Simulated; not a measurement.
Results at the PBE0-D4/def2-TZVP geometry: LUMO energy (PBE0/def2-TZVPP) 0.75 eV; LUMO energy (B3LYP/def2-TZVPP) 0.44 eV; HOMO–LUMO gap (PBE0/def2-TZVPP) 8.43 eV.

Each molecule was computed in one conformer, which needn't be the lowest.

Which molecule gave them?
A. `N[SiH2]OCO`
B. `C#C[O][GeH2][SiH3]`
C. `NC[SiH](O)O`
D. `N=C(O)CS`

A. The others give `N=C(O)CS`: 0.14, -0.17, 7.57; `C#C[O][GeH2][SiH3]`: -0.85, -1.04, 6.02; `NC[SiH](O)O`: 0.53, 0.20, 7.81.

B3LYP here is the variant with VWN-RPA as its local correlation; programs differ in this.

Wall-clock time of a run on species here: PBE0-D4/def2-TZVP vibrational analysis, 4 min. It ran on 4 threads (processor not recorded). Development build of the program.
